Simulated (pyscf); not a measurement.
Single points on ωB97X-D3(BJ)/def2-SVP structures (PySCF, gas phase).

Task: Estimate the classical barrier height and the reaction energy of F–CH(F)–O–SiH₂–O–SiH₃ → O=CH–F + F–SiH₂–O–SiH₃ at ωB97M-D3(BJ)/def2-TZVP. The step runs on the singlet surface, breaks C–F, O–Si and forms F–Si; take the reactant's lowest minimum found as zero.

Result: ΔE‡ = 31.4 kcal/mol, ΔE = -3.2 kcal/mol. Zero-point energy shifts the barrier by -1.4 kcal/mol. It is an elimination, with an imaginary mode of 397i cm⁻¹. This is the saddle that the search found; another between the same sides may lie lower.
